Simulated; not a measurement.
The numbers below are computed, except where a source is named.
Question: The table gives one normalised radial function P(r) = r R(r) (large component) of Cf3+ in [Hg] 5f10 6p5 (r in bohr). Code: a radial shooting solver on a logarithmic mesh with Libxc functionals. Model: Dirac Kohn-Sham, BLYP, spin-unpolarised, spherical densities, finite nucleus; open shells fill j = l - 1/2 first; Fermi nuclear charge, rms radius 5.84 fm (estimated from 0.836 A^(1/3) + 0.57 fm).

r	P
0.0006895	0.0001
0.0009197	0.0001
0.001236	0.0002
0.001662	0.0003
0.002235	0.0006
0.002981	0.0012
0.004008	0.0023
0.005388	0.0045
0.007245	0.0090
0.009662	0.0176
0.01299	0.0344
0.01747	0.0661
0.0233	0.1200
0.03132	0.2095
0.04211	0.3356
0.05661	0.4733
0.07551	0.5454
0.1015	0.4337
0.1365	0.0466
0.1835	-0.4915
0.2448	-0.7670
0.3291	-0.3977
0.4424	0.5066
0.5948	1.2437
0.7933	1.2716
1.067	0.7828
1.434	0.3035
1.913	0.0748
2.572	0.0098
3.457	0.0006
4.648	0.0000

Which n and l does it have? It may be an empty orbital.

Answer: n = 5, l = 2: the number of nodes gives n - l - 1 = 2, the rise at small r points to l (for j = l - 1/2 the large component starts outside the nucleus as r^gamma with gamma = sqrt(l^2 - (Z/c)^2) = 1.87 and the r^(l+1) term takes over further out; the orbital of l - 1 with the same j starts with the same power, but with a larger coefficient, and does not steepen), and the extent must fit the shell. The curve is that of 5d3/2; the two j differ most near the nucleus, where j = l - 1/2 has the larger amplitude, and in heavy atoms j = l - 1/2 is also the more compact. 5d3/2: eigenvalue -159.75 eV, 2 radial nodes at r = 0.140, 0.379 bohr, <r> = 0.759 bohr, 90 % of the charge inside 1.10 bohr.

Timing: the run behind this took 0.26 s of wall time on one thread of Arm Neoverse N1. The host was shared with other jobs, which can slow a run.
